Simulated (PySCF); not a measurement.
Predicted microwave data (PBE0-D3(BJ)/def2-SVP geometry optimisation, gas phase (PySCF)) for one isomer of C7H13NO:

* Rotational constants: A = 2260, B = 1056, C = 764.6 MHz
* Dipole components: |μa| = 3.33 D, |μb| = 1.15 D, |μc| = 0.77 D
* Inertial defect: -41.39 u·Å²
* κ: -0.61

**Question.** Which structure is it? (One computed conformer of each.)
A. `[CH2:1]=[CH:2][C:3](=[O:4])[N:5]([CH3:6])[CH2:7][CH2:8][CH3:9]` with C1–C2–C3–O4 2°, C2–C3–N5–C6 -177°, C3–N5–C7–C8 -87°, N5–C7–C8–C9 -177°
B. `[CH2:1]=[CH:2][C:3](=[O:4])[N:5]([CH3:6])[CH:7]([CH3:8])[CH3:9]` with C1–C2–C3–O4 5°, C2–C3–N5–C6 5°, C3–N5–C7–C8 124°
C. `[CH2:1]=[CH:2][CH2:3][C@@H:4]([CH3:5])[CH2:6][C:7]([NH2:8])=[O:9]` with C1–C2–C3–C4 -110°, C2–C3–C4–C5 -66°, C3–C4–C6–C7 62°, C4–C6–C7–N8 -135°, C6–C7–N8–H 5° and 180°

**Answer.** A. It is C=CC(=O)N(C)CCC, an asymmetric top, point group C1. The candidates at the same level (rigid rotor, commonest isotopes):

| SMILES | A (MHz) | B (MHz) | C (MHz) | μa (D) | μb (D) | μc (D) | Δ (u·Å²) | point group | rotor |
| --- | --- | --- | --- | --- | --- | --- | --- | --- | --- |
| C=CC[C@@H](C)CC(N)=O | 1869 | 1311 | 934.7 | 0.83 | 1.74 | 2.59 | -115.04 | C1 | asymmetric top |
| C=CC(=O)N(C)C(C)C | 3032 | 991.8 | 891.8 | 1.03 | 3.13 | 0.36 | -109.54 | C1 | near-prolate asymmetric top |
| C=CC(=O)N(C)CCC | 2260 | 1056 | 764.6 | 3.33 | 1.15 | 0.77 | -41.39 | C1 | asymmetric top |

`C=CC(=O)N(C)C(C)C` has A 34 % too high; `C=CC[C@@H](C)CC(N)=O` has B 24 % too high. No structure here is proved a minimum.

Time and hardware: 3 timed runs behind this (PBE0-D3(BJ)/def2-SVP geometry optimisation; inputs of 22 atoms) took 3.5 to 7.4 min of wall time each, on one thread (processor not recorded).
